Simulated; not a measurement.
`CO[SiH](N)F` + H₂O → `CO[SiH](O)F` + NH₃  (formal hydrolysis of the Si–N bond)

Gas-phase electronic energies from the program, PBE0-D4/def2-TZVP geometries. CCSD(T)/CBS adds triple-zeta CCSD(T) − MP2 to the extrapolated MP2 energy (def2 sets, frozen cores). This one scheme is used for every species. Functionals use def2-TZVPP. B3LYP here is the variant with VWN-RPA as its local correlation; programs differ in this. One conformer a species, not always the lowest.

| level | ΔE (kJ/mol) | difference from CCSD(T)/CBS |
| --- | --- | --- |
| r2SCAN-D4 | -49.0 | -3.4 |
| PBE0-D4 | -44.2 | 1.4 |
| B3LYP-D4 | -47.5 | -1.9 |
| r2SCANh-D4 | -48.6 | -3.0 |
| r2SCAN0-D4 | -48.0 | -2.4 |
| ωB97X-V | -47.2 | -1.6 |
| PBE | -45.9 | -0.3 |
| revPBE | -46.9 | -1.3 |
| BLYP | -50.8 | -5.2 |
| B3LYP | -50.0 | -4.4 |
| r2SCANh | -49.0 | -3.4 |
| CCSD/def2-SVP | -46.3 | -0.7 |
| HF/def2-TZVPP | -54.2 | -8.6 |
| MP2/def2-TZVPP | -47.6 | -2.0 |
| SCS-MP2/def2-TZVPP | -49.3 | -3.7 |
| CCSD/def2-TZVPP | -48.8 | -3.2 |
| CCSD(T)/CBS | -45.6 | 0 |

Largest T1 diagnostic among the species: 0.011.

In def2-TZVPP, CCSD(T) changes the Hartree–Fock value by +5.8 kJ/mol (the triples alone add +0.4 kJ/mol) and MP2 changes it by +6.6 kJ/mol. Leaving LDA and LC-ωPBE aside and taking each functional with its dispersion term where it has one, the values, not all of them listed here, spread over 8.4 kJ/mol, from B97M-V to revPBE-D4. LDA lies +3.1 kJ/mol from PBE without D4.

CCSD(T)/CBS has its own doubt, a few kJ/mol and more with outer-core shells, so smaller differences from it don't rank the levels.

Wall-clock times of runs on species here (3 to 11 atoms): LC-wPBE/def2-TZVPP single point, 0.75 s on 2 threads; B3LYP-D4/def2-TZVPP single point (4 runs), 0.25 to 3.3 s each on 2 to 4 threads; B97M-V/def2-TZVPP single point (4 runs), 0.55 to 8 s each on 2 to 4 threads; PBE0-D4/def2-TZVP vibrational analysis (4 runs), 0.8 s to 1.8 min each on 2 to 4 threads. The processor was AMD EPYC 7R13 (where recorded). Some hosts were shared with other jobs. The program was a development build.
